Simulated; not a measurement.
The numbers below are computed, except where a source is named.
All-electron atom: the chlorine ion Cl+ in [Ne] 3s1.5 3p4 4p0.5 (fractional occupations, a model configuration).

Level of theory: scalar-relativistic Kohn-Sham, PBE, spin-polarised, spherical densities, finite nucleus; open shells are filled with parallel spins first; Fermi nuclear charge, rms radius 3.3654 fm (a radial shooting solver on a logarithmic mesh with Libxc functionals).

Energy parts (hartree):
total: -460.45248
kinetic: 462.57307
electron-nucleus: -1088.92598
Hartree: 193.50639
exchange-correlation: -27.60596

Orbitals (lengths in bohr, moments of r in powers of bohr; <r^-3> diverges for s and p1/2):
orbital  occ.  eigenvalue (hartree)   <1/r>    <r^2>  <r^-3>      <r^4>
1s up       1             -101.7777   16.68  0.01114       -  0.0003203
1s down     1             -101.7588   16.68  0.01113       -  0.0003201
2s up       1              -9.93975   3.310   0.2343       -    0.09912
2s down     1              -9.92104   3.309   0.2340       -    0.09850
2p up       3              -7.69977   3.208   0.2061   102.6    0.09084
2p down     3              -7.67553   3.208   0.2057   102.5    0.09004
3s up       1              -1.36207  0.9463    2.447       -      9.660
3s down   0.5              -1.24373  0.9409    2.507       -      10.32
3p up       3              -0.88232  0.8278    3.135   9.425      17.01
3p down     1              -0.77202  0.8121    3.318   9.122      19.57
4p up     0.5              -0.19193  0.2463    31.32  0.9525       1484

The highest occupied level is 4p up at -5.223 eV. The electron density at the nucleus is 3601 e/bohr^3 (large components only). Summed over all electrons, <r^2> = 33.81 bohr^2, which gives a Langevin (diamagnetic) susceptibility term of -26.8 x 10^-6 cm^3/mol. The spin density at the nucleus is 7.462 e/bohr^3 (1s -0.207, 2s 0.152, 3s 7.517). Spin moment in Bohr magnetons: 3.

Run time: the run behind this took 0.17 s of wall time on one thread of Intel Xeon Platinum 8488C. The host was shared, so the time is rough.
